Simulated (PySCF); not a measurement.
# Spin-rotation constants: `OCC1=C[C@@H]2[C@@H]3[C@H]1[C@H]23`, C7H8O

Molfile (atoms numbered from 1):
```
C7H8O
     RDKit          3D

 16 18  0  0  0  0  0  0  0  0999 V2000
   -2.7853    0.1644   -0.0839 O   0  0  0  0  0  0  0  0  0  0  0  0
   -1.8352   -0.7424   -0.6097 C   0  0  0  0  0  0  0  0  0  0  0  0
   -0.4301   -0.3111   -0.3568 C   0  0  0  0  0  0  0  0  0  0  0  0
    0.5760   -0.0642   -1.1974 C   0  0  0  0  0  0  0  0  0  0  0  0
    1.7206    0.3559   -0.3430 C   0  0  2  0  0  0  0  0  0  0  0  0
    1.6034   -0.3294    1.0041 C   0  0  2  0  0  0  0  0  0  0  0  0
    0.1197   -0.0227    1.0039 C   0  0  1  0  0  0  0  0  0  0  0  0
    1.1771    1.0562    0.8881 C   0  0  2  0  0  0  0  0  0  0  0  0
   -2.5925    1.0433   -0.4295 H   0  0  0  0  0  0  0  0  0  0  0  0
   -2.0372   -1.6914   -0.1021 H   0  0  0  0  0  0  0  0  0  0  0  0
   -1.9910   -0.8828   -1.6895 H   0  0  0  0  0  0  0  0  0  0  0  0
    0.6101   -0.1458   -2.2660 H   0  0  0  0  0  0  0  0  0  0  0  0
    2.6812    0.6159   -0.7620 H   0  0  0  0  0  0  0  0  0  0  0  0
    2.2689   -0.8724    1.6410 H   0  0  0  0  0  0  0  0  0  0  0  0
   -0.4863   -0.1340    1.8897 H   0  0  0  0  0  0  0  0  0  0  0  0
    1.3929    1.9694    1.4016 H   0  0  0  0  0  0  0  0  0  0  0  0
  1  2  1  0
  2  3  1  0
  3  4  2  0
  4  5  1  0
  5  6  1  0
  6  7  1  0
  7  8  1  0
  7  3  1  0
  8  5  1  0
  8  6  1  0
  1  9  1  0
  2 10  1  0
  2 11  1  0
  4 12  1  0
  5 13  1  6
  6 14  1  1
  7 15  1  1
  8 16  1  1
M  END
```

Level of theory: PySCF, GIAO B97-2/pcSseg-1 magnetisability, rotational g tensor and spin-rotation constants, non-relativistic, gas phase. Geometry: GFN2-xTB.

(1) Give the nuclear spin-rotation constants along the inertial axes (H = +C I·J) beside the isotropic shieldings.

(2) How do the rotational constants and the g tensor change when H9, H10, H11, H12, H13, H14, H15, H16 are replaced by deuterium?

## Answers

(1) Rotational constants 5.2234, 1.5597, 1.3860 GHz. A star marks the isotopologue with that one atom substituted, in its own axes.
| atom | isotope | Caa (kHz) | Cbb (kHz) | Ccc (kHz) | mean (kHz) | σ (ppm) |
| --- | --- | --- | --- | --- | --- | --- |
| H9 | 1H | -0.649 | -0.210 | 0.004 | -0.285 | 31.8 |
| H10 | 1H | -0.455 | -0.137 | 0.051 | -0.180 | 27.4 |
| H11 | 1H | -0.372 | 0.050 | -0.128 | -0.150 | 27.1 |
| H12 | 1H | -0.483 | 0.149 | -0.167 | -0.167 | 25.9 |
| H13 | 1H | -0.081 | -0.113 | -0.148 | -0.114 | 30.2 |
| H14 | 1H | -0.274 | -0.164 | -0.002 | -0.147 | 27.9 |
| H15 | 1H | -0.455 | 0.012 | -0.149 | -0.198 | 29.8 |
| H16 | 1H | -0.507 | -0.100 | 0.004 | -0.201 | 27.9 |
| O1 | 17O* | -0.431 | -0.190 | -0.092 | -0.238 | 285.9 |
| C2 | 13C* | 1.150 | 0.328 | 0.284 | 0.587 | 121.6 |
| C3 | 13C* | 2.467 | 0.630 | 0.259 | 1.119 | 30.4 |
| C4 | 13C* | 1.878 | 0.662 | 0.241 | 0.927 | 52.0 |
| C5 | 13C* | 0.535 | 0.344 | 0.266 | 0.382 | 148.5 |
| C6 | 13C* | 0.614 | 0.181 | 0.474 | 0.423 | 135.1 |
| C7 | 13C* | 1.167 | 0.172 | 0.264 | 0.534 | 147.0 |

For the geometry as given, no vibrational averaging.

(2) Constants 4.1819, 1.3820, 1.2245 GHz; g -0.0088, -0.0060, -0.0074, against -0.0108, -0.0068, -0.0084 before.

Time and hardware: the PySCF run behind this (16 atoms in its input) took 21 s on one thread of Intel Xeon 6975P-C, with a peak memory of 0.8 GiB. The host was shared with other jobs.
